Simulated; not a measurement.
The numbers below are computed, except where a source is named.
Neutral moscovium, configuration [Rn] 5f14 6d8 7s2 7p5 (a chosen configuration; the ground configuration is not known). Code: a radial shooting solver on a logarithmic mesh with Libxc functionals. Model: Dirac Kohn-Sham, PBE, spin-unpolarised, spherical densities, finite nucleus; open shells fill j = l - 1/2 first; Fermi nuclear charge, rms radius 6.1 fm (estimated from 0.836 A^(1/3) + 0.57 fm).

Normalised radial functions P(r) = r R(r) (large component), r in bohr:

r,5f7/2,7s1/2,7p3/2
0.0005125,0.0000,0.0525,0.0003
0.0007058,0.0000,0.0611,0.0006
0.0009719,0.0000,0.0700,0.0011
0.001338,0.0000,0.0784,0.0019
0.001858,0.0000,0.0853,0.0033
0.002559,0.0000,0.0884,0.0057
0.003524,0.0000,0.0853,0.0096
0.004853,0.0000,0.0723,0.0159
0.006683,0.0001,0.0459,0.0253
0.009203,0.0004,0.0042,0.0386
0.01267,0.0014,-0.0493,0.0549
0.01745,0.0043,-0.1007,0.0705
0.02423,0.0131,-0.1224,0.0763
0.03337,0.0362,-0.0795,0.0575
0.04595,0.0921,0.0337,0.0044
0.06328,0.2103,0.1514,-0.0680
0.08714,0.4147,0.1392,-0.1019
0.12,0.6686,-0.0593,-0.0323
0.1653,0.8016,-0.2285,0.1023
0.2276,0.5426,-0.0556,0.1202
0.3159,-0.2250,0.2850,-0.0703
0.4351,-1.0662,0.1564,-0.1931
0.5992,-1.3785,-0.3468,0.0084
0.8251,-1.0435,-0.3690,0.2790
1.136,-0.5051,0.2690,0.1941
1.565,-0.1533,0.8067,-0.2132
2.155,-0.0270,0.7611,-0.5611
2.968,-0.0024,0.4006,-0.6170
4.12,-0.0001,0.1188,-0.4365
5.673,0.0000,0.0194,-0.2147
7.813,0.0000,0.0014,-0.0702
10.76,0.0000,0.0000,-0.0133

5f7/2: eigenvalue -114.31 eV, 1 radial node at r = 0.291 bohr, <r> = 0.664 bohr, 90 % of the charge inside 0.994 bohr. 7s1/2: eigenvalue -21.593 eV, 6 radial nodes at r = 0.00946, 0.0423, 0.111, 0.239, 0.482, 1.01 bohr, <r> = 1.99 bohr, 90 % of the charge inside 2.84 bohr. 7p3/2: eigenvalue -4.553 eV, 5 radial nodes at r = 0.0469, 0.130, 0.286, 0.594, 1.34 bohr, <r> = 3.25 bohr, 90 % of the charge inside 4.88 bohr.

The calculation behind this took 0.21 s of wall time on one thread (processor not recorded).
